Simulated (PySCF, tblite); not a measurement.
Isomers of C5H10FNSi2. Level: GFN2-xTB in tblite, geometry and Hessian alike; calculated harmonic values, unscaled, isolated species. The method is semi-empirical: single wavenumbers can be off by several per cent or more. Modes of hydrogen on silicon can be 10 to 20 % off. One conformer each.

Electronic energies: PBE0/pcSseg-1 single points on the GFN2-xTB geometries (PySCF, gas phase).

```json
{"SMILES": "N#C[C@H]([SiH3])[SiH2]/C=C\\CF", "electronic energy, lowest = 0 (kcal/mol)": "72.2"}
{"SMILES": "CC[Si@@]1(F)C[SiH2][C@H]1C#N", "electronic energy, lowest = 0 (kcal/mol)": "0.0"}
{"SMILES": "FCC1=C[Si@@H](N[SiH3])C=C1", "electronic energy, lowest = 0 (kcal/mol)": "44.2"}
{"SMILES": "C#CC1([Si@@H](F)N[SiH3])CC1", "electronic energy, lowest = 0 (kcal/mol)": "38.2"}
{"SMILES": "C=N[C@@H]1[SiH2]C=C[SiH2][C@@H]1F", "electronic energy, lowest = 0 (kcal/mol)": "81.2"}
{"SMILES": "C[C@H]([SiH3])[SiH2]/C(C#N)=C\\F", "electronic energy, lowest = 0 (kcal/mol)": "72.1"}
{"SMILES": "[H]/N=C\\[C@@H]1[SiH2]C=C[SiH2][C@@H]1F", "electronic energy, lowest = 0 (kcal/mol)": "73.6"}
```

**Question.** How do GFN2-xTB zero-point energies change the relative energies?

**Answer.** 
```json
{"SMILES": "CC[Si@@]1(F)C[SiH2][C@H]1C#N", "ZPE (kcal/mol)": "85.7", "of it from modes above 1550 cm⁻¹": "44.4", "electronic (kcal/mol)": "0.0", "with ZPE, lowest = 0 (kcal/mol)": "0.0", "lowest mode (cm⁻¹)": "25", "rings": "1"}
{"SMILES": "C#CC1([Si@@H](F)N[SiH3])CC1", "ZPE (kcal/mol)": "81.8", "of it from modes above 1550 cm⁻¹": "43.7", "electronic (kcal/mol)": "38.2", "with ZPE, lowest = 0 (kcal/mol)": "34.2", "lowest mode (cm⁻¹)": "9", "rings": "1"}
{"SMILES": "FCC1=C[Si@@H](N[SiH3])C=C1", "ZPE (kcal/mol)": "82.4", "of it from modes above 1550 cm⁻¹": "44.0", "electronic (kcal/mol)": "44.2", "with ZPE, lowest = 0 (kcal/mol)": "40.9", "lowest mode (cm⁻¹)": "28", "rings": "1"}
{"SMILES": "C[C@H]([SiH3])[SiH2]/C(C#N)=C\\F", "ZPE (kcal/mol)": "80.2", "of it from modes above 1550 cm⁻¹": "43.3", "electronic (kcal/mol)": "72.1", "with ZPE, lowest = 0 (kcal/mol)": "66.6", "lowest mode (cm⁻¹)": "13", "rings": "0"}
{"SMILES": "N#C[C@H]([SiH3])[SiH2]/C=C\\CF", "ZPE (kcal/mol)": "80.1", "of it from modes above 1550 cm⁻¹": "43.3", "electronic (kcal/mol)": "72.2", "with ZPE, lowest = 0 (kcal/mol)": "66.5", "lowest mode (cm⁻¹)": "18", "rings": "0"}
{"SMILES": "[H]/N=C\\[C@@H]1[SiH2]C=C[SiH2][C@@H]1F", "ZPE (kcal/mol)": "82.8", "of it from modes above 1550 cm⁻¹": "43.6", "electronic (kcal/mol)": "73.6", "with ZPE, lowest = 0 (kcal/mol)": "70.7", "lowest mode (cm⁻¹)": "56", "rings": "1"}
{"SMILES": "C=N[C@@H]1[SiH2]C=C[SiH2][C@@H]1F", "ZPE (kcal/mol)": "82.3", "of it from modes above 1550 cm⁻¹": "42.9", "electronic (kcal/mol)": "81.2", "with ZPE, lowest = 0 (kcal/mol)": "77.8", "lowest mode (cm⁻¹)": "57", "rings": "1"}
```

The zero-point energies span 5.6 kcal/mol, from `N#C[C@H]([SiH3])[SiH2]/C=C\CF` to `CC[Si@@]1(F)C[SiH2][C@H]1C#N`. The lowest isomer stays, but the order above it changes.

**Question.** And how do the electronic energies of GFN2-xTB itself compare?

**Answer.** `CC[Si@@]1(F)C[SiH2][C@H]1C#N` 19.3; `C#CC1([Si@@H](F)N[SiH3])CC1` 0.0; `FCC1=C[Si@@H](N[SiH3])C=C1` 23.4; `C[C@H]([SiH3])[SiH2]/C(C#N)=C\F` 60.3; `N#C[C@H]([SiH3])[SiH2]/C=C\CF` 60.5; `[H]/N=C\[C@@H]1[SiH2]C=C[SiH2][C@@H]1F` 61.7; `C=N[C@@H]1[SiH2]C=C[SiH2][C@@H]1F` 60.8 kcal/mol, lowest = 0. Against the energies above, taken from the same isomer `CC[Si@@]1(F)C[SiH2][C@H]1C#N`, the largest difference is 57.5 kcal/mol.

**Question.** What do entropy and thermal enthalpy add at 298.15 K and 1 bar (rigid rotor, harmonic oscillator, one conformer each)?

**Answer.** 
| SMILES | point group | symmetry number | S (cal/(mol K)) | H − H(0) (kcal/mol) | ZPE + H − H(0) − TS (kcal/mol) |
| --- | --- | --- | --- | --- | --- |
| CC[Si@@]1(F)C[SiH2][C@H]1C#N | C1 | 1 | 109.7 | 8.24 | 61.3 |
| FCC1=C[Si@@H](N[SiH3])C=C1 | C1 | 1 | 109.9 | 8.06 | 57.7 |
| [H]/N=C\[C@@H]1[SiH2]C=C[SiH2][C@@H]1F | C1 | 1 | 103.3 | 7.63 | 59.7 |
| C=N[C@@H]1[SiH2]C=C[SiH2][C@@H]1F | C1 | 1 | 101.8 | 7.52 | 59.4 |

Not tabulated: `C#CC1([Si@@H](F)N[SiH3])CC1` (lowest mode only 9 cm⁻¹); `C[C@H]([SiH3])[SiH2]/C(C#N)=C\F` (lowest mode only 13 cm⁻¹); `N#C[C@H]([SiH3])[SiH2]/C=C\CF` (lowest mode only 18 cm⁻¹).

Wall times with 19 atoms in the input: PBE0/pcSseg-1 NMR shielding in PySCF (7 runs), 28 s to 1.7 min each. They ran on one thread of various AMD EPYC and Arm Neoverse processors. Each time covers all that its run computed. The hosts were shared, so the times are rough.
